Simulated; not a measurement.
Values are calculated unless marked as measured or tabulated.
Problem. Coulomb parameter of the 4d shell of neutral silver in the model configuration [Kr] 4d9.5 5s1.5, as a second difference U = [E(n + 0.5) + E(n - 0.5) - 2 E(n)] / (0.5)^2 with all orbitals relaxed. "Bare": the charge of the atom changes with n. "Screened": the 5s shell takes up the change at fixed total charge, which measures U(4d,4d) + U(5s,5s) - 2 U(4d,5s). Level of theory: scalar-relativistic Kohn-Sham, r2SCAN, spin-unpolarised, spherical densities, finite nucleus; meta-GGA in the generalised Kohn-Sham scheme; Fermi nuclear charge, rms radius 4.5454 fm (a radial shooting solver on a logarithmic mesh with Libxc functionals). Estimate both.

Solution. U(bare) = 10.993 eV, U(screened by 5s) = 1.946 eV, against the Slater integral F0(4d,4d) = 18.088 eV with frozen orbitals. The step up makes a negative ion, whose loosely bound charge lowers the bare value.

Time and hardware: 5 timed runs behind this took 0.21 s of wall time each, on one thread (processor not recorded).
